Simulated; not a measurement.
`[CH3][Sc]([CH3])[Cl]` + `C[Si](F)(Cl)Br` → `[CH3][Sc]([Cl])[Cl]` + `C[Si](C)(F)Br`  (redistribution)

Computed with an electronic-structure code on PBE0-D4/def2-TZVP structures; ΔE is electronic, products minus reactants. CBS: MP2 limit from def2 TZ/QZ plus the TZ coupled-cluster correction, frozen cores. DFT in def2-TZVPP. For Br, Sc outer-core shells are correlated without core-valence functions, which leaves a few kJ/mol of doubt a bond. Scalar relativity is left out up to krypton.

**Question.** Is it downhill or uphill in electronic energy at CCSD(T)/CBS, and by how much? (Best estimate.)

**Answer.** The calculation gave: Downhill: ΔE = -1.52 eV.

**Question.** What do these levels give: PBE-D4, B2PLYP, HF/def2-TZVPP, SCS-MP2/def2-QZVPP, HF/CBS(def2), MP2/CBS(def2)? (Estimate.)

**Answer.** The program gave: PBE-D4 -1.52, B2PLYP -1.60, HF/def2-TZVPP -1.68, SCS-MP2/def2-QZVPP -1.55, HF/CBS(def2) -1.67, MP2/CBS(def2) -1.52 eV.

Largest T1 diagnostic among the species: 0.013.

In def2-TZVPP, CCSD(T) changes the Hartree–Fock value by +0.09 eV (the triples alone add −0.00 eV) and MP2 changes it by +0.10 eV.

Wall-clock times of runs on species here (7 to 11 atoms): PBE-D4/def2-TZVPP single point (4 runs), 2.3 to 4.3 s each on 2 to 4 threads; PBE0-D4/def2-TZVP vibrational analysis (3 runs), 83 s to 2.5 min each on 4 threads. They ran on AMD EPYC 7R13 or Arm Neoverse V2 (where recorded). Some hosts were shared, so the times are rough. The program was a development build.
